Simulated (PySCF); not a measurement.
C$_{2}$H$_{9}$BN$_{2}$O (SMILES CCOB(N)N), singlet, at a GFN2-xTB geometry.

Input for PySCF:
```python
from pyscf import gto, scf, dft, solvent

mol = gto.Mole()
mol.atom = '''
    B    -0.45713002    0.54123114    0.77570560
    O    -0.07021388    0.16867722   -0.49010463
    C     0.74054870   -0.95010432   -0.73451502
    C     0.97909152   -1.07872404   -2.23471985
    H     1.70467306   -0.84188612   -0.21446664
    H     0.25324999   -1.86240474   -0.35775889
    H     1.46775338   -0.18326376   -2.60906415
    H     1.60650073   -1.94209067   -2.44097308
    H     0.02994533   -1.19420945   -2.75101225
    N    -1.27289579    1.68967745    0.85952308
    H    -1.54729634    2.19507863    0.03952035
    H    -1.62494856    2.07007622    1.71632786
    N    -0.08178289   -0.15734183    1.94896688
    H    -0.37207431    0.12690926    2.86494193
    H     0.49446735   -0.97716199    1.95077336
'''
mol.basis = '6-31g'
mol.verbose = 3
mol.build()

mf = dft.RKS(mol)
mf.xc = 'm062x'
mf = mf.PCM()
mf.with_solvent.method = 'IEF-PCM'
mf.with_solvent.eps = 7.4257
mf.kernel()
```

Task: Predict the number of basis functions from PySCF with M062X/6-31G, IEF-PCM(tetrahydrofuran).

Result: 72

Task: Give the Mulliken (on the basis functions themselves) charges in atom order at the level M062X/6-31G, IEF-PCM(tetrahydrofuran).

Result: B1 0.78, O2 -0.61, C3 -0.04, C4 -0.45, H5 0.15, H6 0.15, H7 0.16, H8 0.16, H9 0.16, N10 -0.89, H11 0.33, H12 0.33, N13 -0.90, H14 0.34, H15 0.34

Task: Estimate the dipole moment that M062X/6-31G, IEF-PCM(tetrahydrofuran) returns for this input.

Result: 2.22 D

Task: Predict the total energy from M062X/6-31G, IEF-PCM(tetrahydrofuran).

Result: -291.1375 Eh

Task: Give the HOMO energy at the level M062X/6-31G, IEF-PCM(tetrahydrofuran).

Result: -7.80 eV

Task: Estimate the nuclear repulsion energy that M062X/6-31G, IEF-PCM(tetrahydrofuran) returns for this input.

Result: 237.8260 Eh

Task: Roughly what does it cost on one core?

Result: about 60 core-seconds (a rough figure).
